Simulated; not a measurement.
Md III, configuration [Rn] 5f13. All-electron calculation, scalar-relativistic Kohn-Sham, r2SCAN, spin-polarised, spherical densities, finite nucleus; open shells are filled with parallel spins first (spin-orbit coupling, left out, can overturn this in heavy ions); meta-GGA in the generalised Kohn-Sham scheme; Fermi nuclear charge, rms radius 5.89 fm (estimated from 0.836 A^(1/3) + 0.57 fm). Program: a radial shooting solver on a logarithmic mesh with Libxc functionals.

X-ray form factor f0, the Fourier transform of the density (f0(0) = 99):

sin(theta)/lambda (1/angstrom),f0 (electrons)
0.05,98.063
0.1,95.416
0.15,91.485
0.2,86.801
0.25,81.851
0.3,76.990
0.4,68.254
0.5,61.080
0.6,55.217
0.8,46.202
1,39.588
1.25,33.347
1.5,28.337
2,20.619

Timing: the run behind this needed 0.31 s of wall time on one thread (processor not recorded).
